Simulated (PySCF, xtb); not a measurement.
Al(H)(OH)2(MeCN) (C₂H₆AlNO₂), SMILES CC#N.[OH][AlH][OH] (of its parts, which are bonded in the computed structure), neutral, multiplicity 1. Other conformers were not sampled.

Harmonic wavenumbers (cm⁻¹) from xtb with GFN2-xTB at its own minimum, in rising order: 7, 25, 70, 166, 173, 229, 291, 337, 373, 383, 402, 416, 424, 589, 674, 751, 933, 986, 993, 1011, 1357, 1401, 1402, 1897, 2397, 3013, 3018, 3020, 3808, 3809.

**Question.** What does PBE0-D3(BJ)/def2-SVP in PySCF give at its own minimum? (Estimate from the structure and the level; the computed values follow.)

**Answer.** 19, 48, 69, 99, 199, 230, 258, 282, 329, 419, 426, 550, 612, 658, 708, 766, 884, 992, 1034, 1034, 1379, 1430, 1430, 1913, 2472, 3076, 3187, 3188, 3974, 3982. Paired by order, the mean absolute difference is 60 cm⁻¹ and the zero-point energies are 49.1 and 51.0 kcal/mol.
